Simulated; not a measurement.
Species: the bohrium ion Bh7+. Configuration: [Hg] 5f14 6p5 6d1 (not the ground configuration). All-electron calculation, scalar-relativistic Kohn-Sham, LDA (Slater exchange, Perdew-Wang correlation), spin-polarised, spherical densities, finite nucleus; open shells are filled with parallel spins first (spin-orbit coupling, left out, can overturn this in heavy ions); Fermi nuclear charge, rms radius 5.97 fm (estimated from 0.836 A^(1/3) + 0.57 fm). Program: a radial shooting solver on a logarithmic mesh with Libxc functionals.

Normalised radial functions P(r) = r R(r), r in bohr:

```
   r/bohr * 6p down (the largest magnitude, 1.08, reaches the edge; | marks zero)
 0.001319                             *
 0.001535                             *
 0.001773                             *
 0.002048                             *
 0.002384                             *
 0.002753                             |*
 0.003205                             |*
 0.003701                             |*
 0.004309                             |*
 0.004976                             |*
 0.005793                             | *
  0.00669                             | *
 0.007726                             | *
 0.008995                             |  *
  0.01039                             |  *
  0.01209                             |   *
  0.01397                             |   *
  0.01626                             |    *
  0.01878                             |    *
  0.02186                             |     *
  0.02525                             |    *
  0.02916                             |    *
  0.03394                             |   *
   0.0392                             |  *
  0.04563                             |*
   0.0527                            *|
  0.06135                         *   |
  0.07085                       *     |
  0.08249                      *      |
  0.09526                      *      |
     0.11                       *     |
   0.1281                           * |
   0.1479                             | *
   0.1722                             |      *
   0.1989                             |         *
   0.2315                             |         *
   0.2674                             |     *
   0.3113                            *|
   0.3595                     *       |
   0.4151                *            |
   0.4833              *              |
   0.5582                  *          |
   0.6498                           * |
   0.7504                             |       *
   0.8736                             |                  *
    1.009                             |                        *
    1.175                             |                          *
    1.356                             |                        *
    1.567                             |                   *
    1.824                             |             *
    2.106                             |        *
    2.452                             |   *
    2.832                             | *
    3.297                             |*
    3.807                             *
    4.432                             *
    5.119                             *
```

6p down: eigenvalue -128.98 eV, 4 radial nodes at r = 0.0484, 0.137, 0.308, 0.668 bohr, <r> = 1.26 bohr, 90 % of the charge inside 1.78 bohr.

Time and hardware: the run behind this took 0.44 s of wall time on one thread (processor not recorded).
